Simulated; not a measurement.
The same path of C2H6Zn + H2 (11 atoms, charge 0, multiplicity 1) was run twice with different band settings. Lost on the way: Zn1–C2, H10–H11. Made: Zn1–H10, C2–H11.

These are results of RKS CAM-B3LYP-D4/def2-mTZVP, not measurements.

Relaxed end points:

```xyz
11
Properties=species:S:1:pos:R:3
Zn 0.231 -0.211 0.157
C 0.296 -0.270 2.098
H -0.660 -0.588 2.520
H 1.057 -0.965 2.457
H 0.527 0.711 2.519
C 0.157 -0.143 -1.782
H 0.436 -1.097 -2.231
H -0.849 0.100 -2.130
H 0.832 0.616 -2.182
H -2.427 2.173 0.839
H -1.993 1.780 1.298
```

```xyz
11
Properties=species:S:1:pos:R:3
Zn -1.248 1.089 -0.720
C 0.015 -0.051 2.280
H 0.193 -0.522 3.245
H 0.202 -0.773 1.487
H 0.687 0.799 2.164
C 0.066 -0.004 -1.640
H -0.115 -1.067 -1.471
H 0.050 0.162 -2.719
H 1.077 0.213 -1.290
H -2.305 1.965 -0.007
H -1.017 0.294 2.235
```

Common settings: movable images 5; climbing image yes; spring 5.0 eV/Å²; optimiser quadratic models (default); start path through a guess of the saddle point; iteration limit 60; end points relaxed.

| run | force threshold |
| --- | --- |
| 1 | 0.05 eV/Å |
| 2 | 0.5 eV/Å |

Q: What does each run give, and how far can it be trusted?

A: Run 1: converged after 17 iterations, highest image 1.954 eV above the first end. Neighbouring images differ by up to 1.9 eV, so the band resolves the path poorly. A vibrational analysis at the climbing image gives 2 clearly imaginary modes (1664i, 95i cm⁻¹): a point of higher order. A lower path may pass nearby, or the ends, which weren't checked, may share the extra mode.
Run 2: converged after 14 iterations, highest image 1.963 eV above the first end. The threshold of 0.5 eV/Å is loose, so the images may lie well off the minimum-energy path. Neighbouring images differ by up to 2.0 eV, so the band resolves the path poorly. The order of the point at the top wasn't checked.
The orbitals stay closed-shell, which can raise the energy where a bond breaks towards radicals; this wasn't checked here.

Wall times: CAM-B3LYP-D4/def2-mTZVP relaxation (2 runs, 11 atoms), 16 to 50 s each; CAM-B3LYP-D4/def2-mTZVP vibrational analysis, 89 s; CAM-B3LYP-D4/def2-mTZVP path search (2 runs, 11 atoms), 2.2 to 2.6 min each. They ran on 4 threads of Arm Neoverse V1. Launch command: `dft run input.yaml --threads 4 --pin off --max-ram 5120MiB --backend cpu --events-out ev --progress --plain --runs-dir out`. Each time covers all that its run computed. The hosts were shared with other jobs. The program was a development build.
